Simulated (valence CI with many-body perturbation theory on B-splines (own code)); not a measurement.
**Ac²⁵⁺: calculated level list**

Method: valence CI with perturbative core correlation (CI+MBPT): four valence electrons over a frozen Dirac-Fock core [Kr] 4d10 4f14, a basis of 9 s, 9 p, 8 d, 6 f, 3 g, 1 h functions for each j, with the one-electron correlation potential Σ1, the two-electron term Σ2, the three-electron term Σ3, Breit, model QED; selected CI, second order for the rest, scaled by the run's own slope (own B-spline code, finite nucleus).

No measured levels were compared; by estimate levels hold to about 250 cm⁻¹ or 0.2 % of their energy and the worst to 1 %, as in measured heavy ions of charge 2 to 7. The list stops below the first excitations out of the core.

Levels 1 to 7 of 7, with energies above the lowest level, (5s^2 5p1/2^2) J=0. "Leading %" is the weight of the configuration and term that name the level; weights of strongly mixed levels are sums over their largest components and can fall short, so below about 35 % the name and the second component can differ from the true leading terms, or belong to a minority configuration. In the jj column 3d3/2^4 stands for four electrons in 3d with j = 3/2. Lifetimes count E1, E2, E3, M1 and M2 decay at the calculated energies, and are blank where another channel may lead or the interval is too uncertain; long ones can be off by a factor of two.

```json
{"No.": "1", "Configuration": "5s²5p²", "Term": "³P", "J": "0", "E (cm⁻¹)": "0", "Leading %": "70", "Second component": "30 % 5s²5p² ¹S", "Leading jj": "5s^2 5p1/2^2 (99 %)", "Lifetime": ""}
{"No.": "2", "Configuration": "5s²5p²", "Term": "³P", "J": "1", "E (cm⁻¹)": "418690", "Leading %": "99", "Second component": "", "Leading jj": "5s^2 5p1/2 5p3/2 (99 %)", "Lifetime": "1.12 μs"}
{"No.": "3", "Configuration": "5s²5p²", "Term": "¹D", "J": "2", "E (cm⁻¹)": "438260", "Leading %": "63", "Second component": "36 % 5s²5p² ³P", "Leading jj": "5s^2 5p1/2 5p3/2 (99 %)", "Lifetime": "12.9 μs"}
{"No.": "4", "Configuration": "5s²5p²", "Term": "³P", "J": "2", "E (cm⁻¹)": "872380", "Leading %": "63", "Second component": "36 % 5s²5p² ¹D", "Leading jj": "5s^2 5p3/2^2 (99 %)", "Lifetime": "584 ns"}
{"No.": "5", "Configuration": "5s5p³", "Term": "³P°", "J": "2", "E (cm⁻¹)": "899340", "Leading %": "45", "Second component": "32 % 5s5p³ ⁵S°", "Leading jj": "5s 5p1/2^2 5p3/2 (97 %)", "Lifetime": "72.6 ps"}
{"No.": "6", "Configuration": "5s²5p²", "Term": "¹S", "J": "0", "E (cm⁻¹)": "914970", "Leading %": "70", "Second component": "29 % 5s²5p² ³P", "Leading jj": "5s^2 5p3/2^2 (99 %)", "Lifetime": "460 ns"}
{"No.": "7", "Configuration": "5s5p³", "Term": "³D°", "J": "1", "E (cm⁻¹)": "963610", "Leading %": "36", "Second component": "25 % 5s5p³ ¹P°", "Leading jj": "5s 5p1/2^2 5p3/2 (95 %)", "Lifetime": "4.77 ps"}
```

The ionisation energy to 5s²5p ²P°1/2 of the next ion comes out as 767.83 eV (NIST: 780 ± 40 eV (theoretical)). All 7 levels together are meant to be complete up to 1006400 cm⁻¹.

Run time: the run behind this took 80 s on one thread of Arm Neoverse V2. The host was shared, so the time is rough.
